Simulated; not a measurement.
Bk82+, configuration [Ne] 3s2 3p3.

All-electron calculation, Dirac Kohn-Sham, LB94 model potential, spin-unpolarised, spherical densities, finite nucleus; open shells fill j = l - 1/2 first; Fermi nuclear charge, rms radius 5.82 fm (estimated from 0.836 A^(1/3) + 0.57 fm). Program: a radial shooting solver on a logarithmic mesh with Libxc functionals.

Energy parts (hartree):
kinetic: 31050.0635
electron-nucleus: -55582.9609
Hartree: 1756.5192
(The LB94 potential has no energy functional, so no total or exchange-correlation energy is given.)

Orbitals (lengths in bohr, moments of r in powers of bohr):
orbital,occ.,eigenvalue (hartree),<r^2>,small-component weight
1s1/2,2,-5149.488,0.0002241,1.44e-01
2s1/2,2,-1210.772,0.003209,3.50e-02
2p1/2,2,-1184.564,0.002172,3.51e-02
2p3/2,4,-996.0892,0.003275,2.92e-02
3s1/2,2,-485.5929,0.01871,1.37e-02
3p1/2,2,-475.9671,0.01639,1.37e-02
3p3/2,1,-424.6474,0.02097,1.20e-02

The highest occupied level is 3p3/2 at -11555.2 eV. The electron density at the nucleus is 9.416e+06 e/bohr^3. Summed over all electrons, <r^2> = 0.1155 bohr^2, which gives a Langevin (diamagnetic) susceptibility term of -0.0915 x 10^-6 cm^3/mol. For comparison, the ionisation energy in NIST's Atomic Spectra Database is 11550 eV (theoretical). In exact Kohn-Sham theory the highest level is minus the ionisation energy, but local and semilocal functionals leave it too shallow, through self-interaction and a potential that decays too fast; potentials with the right tail come closer.

Beside tabulated values, note that spin-unpolarised runs miss the spin-polarisation part of the exchange energy of open shells.

The calculation behind this took 0.07 s (wall time) on one thread (processor not recorded).
